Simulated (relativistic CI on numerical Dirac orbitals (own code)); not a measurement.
# Inner-shell lines of Md XCI

Calculated at this level of theory: Dirac-Coulomb-Breit CI, KLI orbitals optimised for each configuration, QED by a radiative potential, unscaled Slater integrals (own radial code, finite nucleus).

CI space (outside the closed core 1s2 2s2): 2p6 3s, 2p5 3s2, 2p5 3s 3d, 2p5 3s 4s, 2p5 3s 3p, 2p6 3p, 2p5 3p 4s. Levels of other configurations are missing.

The table holds the strongest lines. The upper levels have an inner-shell vacancy. Auger decay, open to those above the ionisation limit, is not computed, and radiative decays to configurations outside the model are missing too. Absolute energies can be off by a few tenths of a per cent, so close lines can change order. LS names give the leading component, which can be well under half, for lower levels too. Brackets number the levels in order of energy.

```tsv
E (eV)	Upper	Lower	A (s⁻¹)	gA (s⁻¹)
15193.1	2p5 3s 3p 4P_3/2 [5]	2p6 3p 2P°_1/2 [2]	1.44e+14	5.77e+14
15209.1	2p5 3s 3p 2P_3/2 [10]	2p6 3p 2P°_3/2 [3]	4.10e+14	1.64e+15
15219.8	2p5 3s 3p 4P_5/2 [11]	2p6 3p 2P°_3/2 [3]	3.30e+14	1.98e+15
15225.3	2p5 3s 3p 2D_3/2 [7]	2p6 3p 2P°_1/2 [2]	6.00e+14	2.40e+15
15230.3	2p5 3s 3p 2P_1/2 [8]	2p6 3p 2P°_1/2 [2]	7.49e+14	1.50e+15
15237.0	2p5 3s 3p 2P_1/2 [12]	2p6 3p 2P°_3/2 [3]	6.23e+14	1.25e+15
15251.5	2p5 3s2 2P°_3/2 [4]	2p6 3s 2S_1/2 [1]	5.93e+14	2.37e+15
15263.6	2p5 3s 3p 2D_5/2 [13]	2p6 3p 2P°_3/2 [3]	4.16e+14	2.50e+15
15276.6	2p5 3s 3p 2P_3/2 [14]	2p6 3p 2P°_3/2 [3]	3.42e+14	1.37e+15
15340.4	2p5 3s 3p 2S_1/2 [15]	2p6 3p 2P°_3/2 [3]	1.72e+14	3.43e+14
17493.9	2p5 3s 3d 4P°_1/2 [16]	2p6 3s 2S_1/2 [1]	1.54e+14	3.08e+14
17507.2	2p5 3s 3d 4P°_3/2 [18]	2p6 3s 2S_1/2 [1]	5.11e+14	2.05e+15
17524.2	2p5 3s 3d 2P°_1/2 [20]	2p6 3s 2S_1/2 [1]	7.15e+14	1.43e+15
17532.7	2p5 3s 3d 2D°_3/2 [22]	2p6 3s 2S_1/2 [1]	1.39e+14	5.55e+14
17924.6	2p5 3s 3d 2P°_3/2 [29]	2p6 3s 2S_1/2 [1]	1.04e+16	4.16e+16
17934.2	2p5 3s 3d 2P°_1/2 [30]	2p6 3s 2S_1/2 [1]	1.02e+16	2.04e+16
21466.7	2p5 3s 3p 4D_3/2 [33]	2p6 3p 2P°_1/2 [2]	1.92e+14	7.67e+14
21468.0	2p5 3s 3p 4P_3/2 [43]	2p6 3p 2P°_3/2 [3]	6.97e+13	2.79e+14
21468.3	2p5 3s 3p 2D_5/2 [44]	2p6 3p 2P°_3/2 [3]	1.92e+14	1.15e+15
21509.7	2p5 3s2 2P°_1/2 [31]	2p6 3s 2S_1/2 [1]	3.01e+14	6.02e+14
21525.9	2p5 3s 3p 2D_3/2 [45]	2p6 3p 2P°_3/2 [3]	1.24e+14	4.95e+14
21527.5	2p5 3s 3p 2P_1/2 [46]	2p6 3p 2P°_3/2 [3]	1.86e+14	3.72e+14
21554.8	2p5 3s 3p 4P_1/2 [34]	2p6 3p 2P°_1/2 [2]	1.56e+14	3.11e+14
22413.7	2p5 3p 4s 2D_3/2 [41]	2p6 3p 2P°_1/2 [2]	2.47e+14	9.87e+14
22415.2	2p5 3p 4s 2P_1/2 [42]	2p6 3p 2P°_1/2 [2]	2.72e+14	5.44e+14
22424.9	2p5 3s 4s 2P°_3/2 [36]	2p6 3s 2S_1/2 [1]	2.08e+14	8.33e+14
22428.5	2p5 3p 4s 2P_3/2 [56]	2p6 3p 2P°_3/2 [3]	7.58e+13	3.03e+14
22432.7	2p5 3p 4s 2P_1/2 [57]	2p6 3p 2P°_3/2 [3]	1.72e+14	3.45e+14
22432.8	2p5 3s 4s 2P°_1/2 [37]	2p6 3s 2S_1/2 [1]	2.58e+14	5.17e+14
22433.4	2p5 3p 4s 2D_5/2 [58]	2p6 3p 2P°_3/2 [3]	2.44e+14	1.46e+15
22453.6	2p5 3p 4s 2P_3/2 [60]	2p6 3p 2P°_3/2 [3]	1.95e+14	7.80e+14
23794.7	2p5 3s 3d 4D°_1/2 [49]	2p6 3s 2S_1/2 [1]	7.09e+15	1.42e+16
23804.8	2p5 3s 3d 2P°_3/2 [50]	2p6 3s 2S_1/2 [1]	7.06e+15	2.82e+16
28665.7	2p5 3p 4s 4D_3/2 [66]	2p6 3p 2P°_1/2 [2]	7.61e+13	3.04e+14
28701.5	2p5 3p 4s 2D_5/2 [68]	2p6 3p 2P°_3/2 [3]	7.55e+13	4.53e+14
```

The run behind this took 0.24 s of wall time on one thread (processor not recorded).
